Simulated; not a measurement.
A set of 12 reactions (hydrogenolysis), with CCSD(T)/CBS values in kJ/mol:

| reaction | ΔE |
| --- | --- |
| `C=N[C](=C)[GeH3]` + H₂ → `C=[CH][GeH3]` + `C=N` | -50.1 |
| `C#CC[SiH2]F` + H₂ → `C#CC` + `F[SiH3]` | -14.8 |
| `N[Si]1(Cl)CO1` + H₂ → `Cl[SiH]1CO1` + NH₃ | 53.4 |
| `C#C[SiH2][AlH][Cl]` + H₂ → `C#C[SiH2][AlH2]` + HCl | 154.8 |
| `N[SiH](N)O[SiH3]` + H₂ → `N[SiH2]O[SiH3]` + NH₃ | 54.9 |
| `[CH3][AlH][Te][SiH3]` + H₂ → `[CH3][AlH][TeH]` + SiH₄ | 44.9 |
| `FC1C=CC1(F)F` + H₂ → `F[C@@H]1C=C[C@H]1F` + H–F | -73.6 |
| `BB(C)OC` + H₂ → `BBC` + CH₃OH | 112.5 |
| `N[Si](F)(F)F` + H₂ → `N[SiH](F)F` + H–F | 136.1 |
| `[F][Ga]([SH])[SH]` + H₂ → `[SH][GaH][SH]` + H–F | 58.7 |
| `[F][K]` + H₂ → `[KH]` + H–F | 179.0 |
| `CO[SiH]([SiH3])Cl` + H₂ → `CO[SiH2]Cl` + SiH₄ | -23.4 |

Program: an electronic-structure code. Geometries: PBE0-D4/def2-TZVP. ΔE: electronic, gas phase. CCSD(T)/CBS adds triple-zeta CCSD(T) − MP2 to the extrapolated MP2 energy (def2 sets, frozen cores). Small cases extrapolate CCSD(T) itself. Functionals use def2-TZVPP. B3LYP here is the variant with VWN-RPA as its local correlation; programs differ in this. def2 core potentials past Kr. For Ga, Ge, K, Te outer-core shells are correlated without core-valence functions, which leaves a few kJ/mol of doubt a bond. Scalar relativity is left out up to krypton. Each species was taken in one conformer, which may not be the lowest.

Question: Give the mean, mean absolute and largest difference (level minus CCSD(T)/CBS, kJ/mol) for: PBE-D4, B3LYP-D4, ωB97X-V, ωB97M-V, B2PLYP, r2SCAN, PBE0, HF/def2-TZVPP, CCSD/def2-TZVPP, CCSD(T)/def2-TZVPP, HF/def2-QZVPP, MP2/def2-QZVPP, HF/CBS(def2), CCSD/CBS(def2). (An estimate is asked.)

Answer: The calculation gave: 
```tsv
level	mean	mean absolute	largest
PBE-D4	1.5	7.4	15.4
B3LYP-D4	0.5	3.5	10.8
ωB97X-V	-0.8	4.6	15.2
ωB97M-V	-0.8	4.1	13.3
B2PLYP	-2.9	5.3	-12.1
r2SCAN	4.6	5.3	19.0
PBE0	-5.8	7.1	-13.7
HF/def2-TZVPP	-16.7	18.2	-33.6
CCSD/def2-TZVPP	-6.9	7.2	-18.4
CCSD(T)/def2-TZVPP	-3.0	4.7	-16.9
HF/def2-QZVPP	-16.1	18.0	-33.7
MP2/def2-QZVPP	4.9	5.9	10.3
HF/CBS(def2)	-16.0	18.0	-33.7
CCSD/CBS(def2)	-3.8	3.8	-8.9
```

The largest T1 diagnostic in the set is 0.017, for `[KH]` (customary mark 0.02).

CCSD(T)/CBS is a level of theory with its own doubt, and the functionals carry their triple-zeta basis error, so these figures describe this set and don't rank the functionals.

Wall times of runs on species here (2 to 13 atoms): PBE-D4/def2-TZVPP single point (32 runs), 0.1 to 5.5 s each on 2 to 4 threads, plus one NVIDIA H100 GPU for one of the runs; B97M-V/def2-TZVPP single point (27 runs), 0.15 to 23 s each on 2 to 4 threads; MP2/def2-QZVPP single point (18 runs), 3.1 to 42 s each on 2 to 4 threads, plus one NVIDIA H100 GPU for one of the runs; PBE0-D4/def2-TZVP vibrational analysis (27 runs), 0.15 s to 4.1 min each on 2 to 4 threads. They ran on various AMD EPYC, Arm Neoverse and Intel Xeon processors (where recorded). Some hosts and some GPUs were shared with other jobs. The program was a development build.
